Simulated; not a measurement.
Ru(C5H4Me)(CO)2(CHO) (C9H8O3Ru), relaxed as a singlet with RKS PBE-D4/def2-SVP, starting from the GFN2-xTB geometry. Force threshold 0.03 eV/Å.

In the def2 sets Ru takes a core potential; there is no spin–orbit coupling. The relaxation made no stability test and no search for a lower SCF solution.

Start:

```xyz
21

Ru    0.2458   -0.9045   -0.0273
C    -0.0492    1.3765   -0.3054
C     0.9240    2.5052   -0.4683
C    -0.7441    0.7197   -1.3399
C    -1.7270   -0.1386   -0.7467
C    -1.6963    0.0738    0.6543
C    -0.6181    0.9419    0.9396
H     1.6172    2.5525    0.3694
H     0.3745    3.4483   -0.5069
H     1.4929    2.4051   -1.3908
H    -0.6394    0.9178   -2.3980
H    -2.5329   -0.6185   -1.2893
H    -2.4137   -0.3034    1.3715
H    -0.4262    1.4036    1.8993
C     2.0490   -0.9084    0.4106
O     3.1641   -0.8982    0.6770
C     0.4689   -2.2629   -1.2648
O     0.5953   -3.0514   -2.0874
C     0.0354   -2.2062    1.5120
O    -0.1315   -1.7312    2.5966
H     0.0112   -3.3212    1.3944
```

```
        step  energy (eV)  largest force component (eV/Å)  SCF passes
           1  -18160.9502                           1.587          27
           2  -18161.1772                           1.131          29
3 (rejected)  -18161.0820                           3.350          30
           4  -18161.2253                           0.924          23
           5  -18161.2476                           0.443          23
           6  -18161.2553                           0.603          23
           7  -18161.2712                           0.321          24
           8  -18161.2744                           0.233          23
           9  -18161.2744                           0.141          23
          10  -18161.2758                           0.068          23
          11  -18161.2764                           0.044          24
          12  -18161.2767                           0.037          23
          13  -18161.2769                           0.020          24
```

Force components are those of the run's own axes.

End:

```csv
atom,x (Å),y (Å),z (Å)
Ru1,0.196,-0.866,-0.033
C2,-0.107,1.438,-0.306
C3,0.980,2.462,-0.443
C4,-0.802,0.784,-1.368
C5,-1.816,-0.067,-0.787
C6,-1.776,0.097,0.633
C7,-0.703,0.994,0.941
H8,1.699,2.409,0.397
H9,0.542,3.483,-0.441
H10,1.540,2.337,-1.389
H11,-0.590,0.899,-2.438
H12,-2.525,-0.693,-1.343
H13,-2.410,-0.415,1.366
H14,-0.410,1.322,1.945
C15,2.024,-0.815,0.334
O16,3.166,-0.728,0.546
C17,0.415,-2.277,-1.224
O18,0.536,-3.134,-2.006
C19,0.044,-2.167,1.564
O20,-0.326,-1.814,2.664
H21,0.323,-3.250,1.386
```

By distances, no bond broke or formed. The bond that changes most is Ru1–C5, from 2.24 to 2.29 Å (atoms count from 1).

No frequencies were taken in this run, so the end may be a saddle point.

Hardware: 4 threads of Arm Neoverse V1 on a shared host. Wall time 59 s.
